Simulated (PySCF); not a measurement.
C₂H₆Be, charge +1, doublet, at a GFN2-xTB geometry (such geometries of metal compounds can be far from the true shape) (a state made from the parent by changing its charge; the spin is typed, not shown lowest).

Here is a job for PySCF.
```python
from pyscf import gto, scf, dft

mol = gto.Mole()
mol.atom = '''
    Be    0.00812463    0.00589847   -0.01851476
    C     1.34497829    0.16811655   -1.10203987
    H     2.01726522   -0.68433485   -0.98249935
    H     1.88396477    1.09122848   -0.87703616
    H     0.98021078    0.20130722   -2.13099014
    C    -1.34075965   -0.18920584    1.04437132
    H    -1.85838819   -1.12238919    0.81194380
    H    -2.02886923    0.64945052    0.91682337
    H    -0.98791959   -0.21694345    2.07777343
'''
mol.basis = 'def2-tzvpp'
mol.charge = 1
mol.spin = 1
mol.verbose = 4
mol.build()

mf = dft.UKS(mol)
mf.xc = 'r2scan'
mf = mf.density_fit(auxbasis='def2-universal-jkfit')
mf.kernel()
```

Task: What does this run give for the Mulliken (on the basis functions themselves) charges in atom order, HOMO energy, <S^2>, number of basis functions?

Result: 
```json
{
 "Mulliken (on the basis functions themselves) charges in atom order": "Be1 0.56, C2 -0.21, H3 0.14, H4 0.14, H5 0.14, C6 -0.21, H7 0.14, H8 0.14, H9 0.14",
 "HOMO energy": "-13.97 eV",
 "<S^2>": "0.761",
 "number_of_basis_functions": "165"
}
```

These values belong to the state on which the SCF converged, which isn't shown to be the lowest.

Task: Roughly what does it cost on one core?

Result: roughly 27 core-seconds.
